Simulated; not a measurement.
Reactions of CH7AlFNSi, SMILES `FC[SiH2][NH][AlH2]`.

Computed with an electronic-structure code on PBE0-D4/def2-TZVP structures; ΔE is electronic, products minus reactants. CBS: MP2 limit from def2 TZ/QZ plus the TZ coupled-cluster correction, frozen cores. This one scheme is used for every species. DFT in def2-TZVPP. B3LYP here is the variant with VWN-RPA as its local correlation; programs differ in this. def2 core potentials past Kr. For I, Te outer-core shells are correlated without core-valence functions, which leaves a few kJ/mol of doubt a bond. One conformer a species, not always the lowest. Close contacts that the SMILES don't draw, and that count in the energies: Al···F 2.01 Å in `FC[SiH2][NH][AlH2]`; I···B 2.50 Å in `BCI`; H···Al 1.95 Å in `CB[NH][AlH2]`.

```csv
reaction,HF/CBS(def2) (kJ/mol),CCSD/CBS(def2) (kJ/mol),PBE-D4 (kJ/mol),B3LYP-D4 (kJ/mol),CCSD(T)/CBS(def2) (kJ/mol)
`FC[SiH2][NH][AlH2]` + `OP[SiH3]` → `O[P]([AlH2])[SiH3]` + `N[SiH2]CF`,95,90,65,83,89
`FC[SiH2][NH][AlH2]` + `[CH2]1[NH][AlH]1` → `FC[N]1[CH2][AlH]1` + `[AlH2][NH][SiH3]`,6,22,12,13,23
`FC[SiH2][NH][AlH2]` + H–F → `FC[SiH2]F` + `[NH2][AlH2]`,-76,-51,-54,-58,-46
`FC[SiH2][NH][AlH2]` + HI → `[AlH2][I]` + `N[SiH2]CF`,-43,-30,-34,-26,-27
`FC[SiH2][NH][AlH2]` + `N=C[SiH3]` → `[AlH2]/[N]=C\[SiH3]` + `N[SiH2]CF`,43,51,32,36,52
`FC[SiH2][NH][AlH2]` + `BBO` → `BB[O][AlH2]` + `N[SiH2]CF`,-27,-9,-9,-15,-5
`FC[SiH2][NH][AlH2]` + `BCI` → `FC[SiH2]CI` + `B[NH][AlH2]`,-32,-19,-23,-27,-16
`FC[SiH2][NH][AlH2]` + `CBCF` → `FC[SiH2]CF` + `CB[NH][AlH2]`,4,-11,-34,-17,-14
`FC[SiH2][NH][AlH2]` + `CB[TeH]` → `CB[Te][AlH2]` + `N[SiH2]CF`,17,22,12,23,24
`FC[SiH2][NH][AlH2]` + `OC(F)(F)F` → `FCOC(F)(F)F` + `[AlH2][NH][SiH3]`,41,62,56,56,64
```

Largest T1 diagnostic: 0.015, for `[AlH2]/[N]=C\[SiH3]`.

Wall-clock times of runs on species here (2 to 12 atoms): PBE-D4/def2-TZVPP single point (26 runs), 0.2 to 4.7 s each; PBE0-D4/def2-TZVP vibrational analysis (22 runs), 1.2 s to 3.7 min each. They ran on 2 to 4 threads of various AMD EPYC, Arm Neoverse and Intel Xeon processors (where recorded). Some hosts were shared, so the times are rough. The program was a development build.
